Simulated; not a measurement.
`O[BH][SnH2][F]` + `CB(F)[SiH3]` → `OBB(F)[SiH3]` + `[CH3][SnH2][F]`  (redistribution)

Program: an electronic-structure code. Geometries: PBE0-D4/def2-TZVP. ΔE: electronic, gas phase. CCSD(T)/CBS adds triple-zeta CCSD(T) − MP2 to the extrapolated MP2 energy (def2 sets, frozen cores). Functionals use def2-TZVPP. B3LYP here is the variant with VWN-RPA as its local correlation; programs differ in this. def2 core potentials past Kr. For Sn outer-core shells are correlated without core-valence functions, which leaves a few kJ/mol of doubt a bond. One conformer a species, not always the lowest.

`O[BH][SnH2][F]`:

```xyz
8

O     0.622    0.592    1.673
B    -0.556    0.557    1.049
Sn   -0.318   -0.368   -1.009
F     1.607   -0.579   -0.615
H     1.341    0.218    1.130
H    -1.534    0.980    1.588
H    -0.829   -1.956   -1.371
H    -0.334    0.556   -2.444
```

`CB(F)[SiH3]`:

Z-matrix (Å, degrees):
```
C
B 1 1.557
H 1 1.096 2 109.9
H 1 1.092 2 113.7 3 122.6
H 1 1.096 2 109.8 3 -114.9
F 2 1.332 1 118.9 3 -123.0
Si 2 2.045 1 124.9 3 57.2
H 7 1.490 2 110.4 1 -122.3
H 7 1.490 2 110.2 1 118.7
H 7 1.489 2 111.8 1 -1.7
```

`OBB(F)[SiH3]`:

```xyz
10

O    -0.934   -1.408    1.649
B    -0.832   -0.115    1.259
B    -0.678    0.253   -0.399
F    -1.754    0.576   -1.117
Si    1.135    0.333   -1.356
H    -0.983   -1.523    2.602
H    -0.794    0.750    2.102
H     1.743    1.673   -1.099
H     1.025    0.149   -2.829
H     2.072   -0.688   -0.811
```

`[CH3][SnH2][F]`:

```xyz
8

C     0.628   -0.635   -0.748
Sn   -0.420    0.485    0.721
F    -1.917    1.244   -0.236
H    -0.022   -1.417   -1.139
H     0.925    0.027   -1.561
H     1.518   -1.092   -0.314
H     0.426    1.838    1.323
H    -1.138   -0.451    1.954
```

```json
{"level": "PBE-D4", "ΔE (kJ/mol)": "69.2", "difference from CCSD(T)/CBS": "8.7"}
{"level": "r2SCAN-D4", "ΔE (kJ/mol)": "71.1", "difference from CCSD(T)/CBS": "10.6"}
{"level": "PBE0-D4", "ΔE (kJ/mol)": "65.8", "difference from CCSD(T)/CBS": "5.3"}
{"level": "B3LYP-D4", "ΔE (kJ/mol)": "64.3", "difference from CCSD(T)/CBS": "3.8"}
{"level": "ωB97X-V", "ΔE (kJ/mol)": "60.8", "difference from CCSD(T)/CBS": "0.3"}
{"level": "ωB97M-V", "ΔE (kJ/mol)": "66.9", "difference from CCSD(T)/CBS": "6.4"}
{"level": "B2PLYP", "ΔE (kJ/mol)": "62.1", "difference from CCSD(T)/CBS": "1.6"}
{"level": "PBE", "ΔE (kJ/mol)": "68.2", "difference from CCSD(T)/CBS": "7.7"}
{"level": "r2SCAN", "ΔE (kJ/mol)": "71.0", "difference from CCSD(T)/CBS": "10.5"}
{"level": "PBE0", "ΔE (kJ/mol)": "65.1", "difference from CCSD(T)/CBS": "4.6"}
{"level": "B3LYP", "ΔE (kJ/mol)": "62.5", "difference from CCSD(T)/CBS": "2.0"}
{"level": "HF/def2-TZVPP", "ΔE (kJ/mol)": "46.3", "difference from CCSD(T)/CBS": "-14.2"}
{"level": "MP2/def2-TZVPP", "ΔE (kJ/mol)": "62.5", "difference from CCSD(T)/CBS": "2.0"}
{"level": "SCS-MP2/def2-TZVPP", "ΔE (kJ/mol)": "57.5", "difference from CCSD(T)/CBS": "-3.0"}
{"level": "CCSD/def2-TZVPP", "ΔE (kJ/mol)": "57.5", "difference from CCSD(T)/CBS": "-3.0"}
{"level": "CCSD(T)/def2-TZVPP", "ΔE (kJ/mol)": "59.9", "difference from CCSD(T)/CBS": "-0.6"}
{"level": "HF/def2-QZVPP", "ΔE (kJ/mol)": "45.5", "difference from CCSD(T)/CBS": "-15.0"}
{"level": "MP2/def2-QZVPP", "ΔE (kJ/mol)": "62.5", "difference from CCSD(T)/CBS": "2.0"}
{"level": "SCS-MP2/def2-QZVPP", "ΔE (kJ/mol)": "57.4", "difference from CCSD(T)/CBS": "-3.1"}
{"level": "HF/CBS(def2)", "ΔE (kJ/mol)": "45.4", "difference from CCSD(T)/CBS": "-15.1"}
{"level": "MP2/CBS(def2)", "ΔE (kJ/mol)": "63.0", "difference from CCSD(T)/CBS": "2.5"}
{"level": "CCSD/CBS(def2)", "ΔE (kJ/mol)": "58.0", "difference from CCSD(T)/CBS": "-2.5"}
{"level": "CCSD(T)/CBS", "ΔE (kJ/mol)": "60.5", "difference from CCSD(T)/CBS": "0"}
```

Largest T1 diagnostic among the species: 0.015.

From PBE to PBE0 (25 % exact exchange), in def2-TZVPP and without D4, ΔE moves by −3.1 kJ/mol. In def2-TZVPP, CCSD(T) changes the Hartree–Fock value by +13.6 kJ/mol (the triples alone add +2.4 kJ/mol) and MP2 changes it by +16.2 kJ/mol.

CCSD(T)/CBS has its own doubt, a few kJ/mol and more with outer-core shells, so smaller differences from it don't rank the levels.

Wall times of runs on species here (8 to 10 atoms): PBE-D4/def2-TZVPP single point (4 runs), 1.8 to 3.3 s each on 2 to 4 threads; B3LYP-D4/def2-TZVPP single point (4 runs), 3 to 5.5 s each on 2 to 4 threads; wB97X-V/def2-TZVPP single point (4 runs), 5.5 to 11 s each on 2 to 4 threads; wB97M-V/def2-TZVPP single point (4 runs), 8 to 16 s each on 2 to 4 threads; PBE0-D4/def2-TZVP relaxation (4 runs), 16 to 36 s each on 2 to 4 threads; PBE0-D4/def2-TZVP vibrational analysis (3 runs), 89 s to 2.4 min each on 2 threads. They ran on AMD EPYC 7B13 or Arm Neoverse V2 (where recorded). Some hosts were shared with other jobs. The program was a development build.
